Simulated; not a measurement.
`BC[SiH2]N=C=C` + `FCS` → `BC[SiH2]F` + `C=C=NCS`  (formal exchange of groups at the Si–N bond)

Program: an electronic-structure code. Geometries: PBE0-D4/def2-TZVP. ΔE: electronic, gas phase. CCSD(T)/CBS is the MP2 limit (def2-TZVPP, def2-QZVPP) plus CCSD(T) − MP2 in def2-TZVPP, frozen cores. Functionals use def2-TZVPP. B3LYP here is the variant with VWN-RPA as its local correlation; programs differ in this. Each species was taken in one conformer, which may not be the lowest.

(1) Is it downhill or uphill in electronic energy at CCSD(T)/CBS, and by how much? (An estimate is asked.)

(2) What do these levels give: B3LYP-D4, ωB97M-V, B2PLYP, PBE, PBE0, HF/def2-TZVPP, SCS-MP2/def2-TZVPP, CCSD(T)/def2-TZVPP, HF/def2-QZVPP, MP2/def2-QZVPP, HF/CBS(def2), CCSD/CBS(def2)? (An estimate is asked.)

Largest T1 diagnostic among the species: 0.013.

## Answers

(1) The program gave: Downhill: ΔE = -0.97 eV.

(2) The program gave: B3LYP-D4 -0.86, ωB97M-V -0.88, B2PLYP -0.92, PBE -0.84, PBE0 -0.87, HF/def2-TZVPP -0.90, SCS-MP2/def2-TZVPP -0.98, CCSD(T)/def2-TZVPP -0.95, HF/def2-QZVPP -0.91, MP2/def2-QZVPP -1.00, HF/CBS(def2) -0.92, CCSD/CBS(def2) -0.97 eV.

In def2-TZVPP, CCSD(T) changes the Hartree–Fock value by −0.05 eV (the triples alone add +0.00 eV) and MP2 changes it by −0.08 eV.

Wall times of runs on species here (6 to 14 atoms): PBE0-D4/def2-TZVPP single point (4 runs), 1.4 to 4.4 s each; CCSD(T)/def2-TZVPP single point (4 runs), 14 s to 19 min each. They ran on 2 to 4 threads of Arm Neoverse V1 or Arm Neoverse V2. The hosts were shared, and the program was a development build.
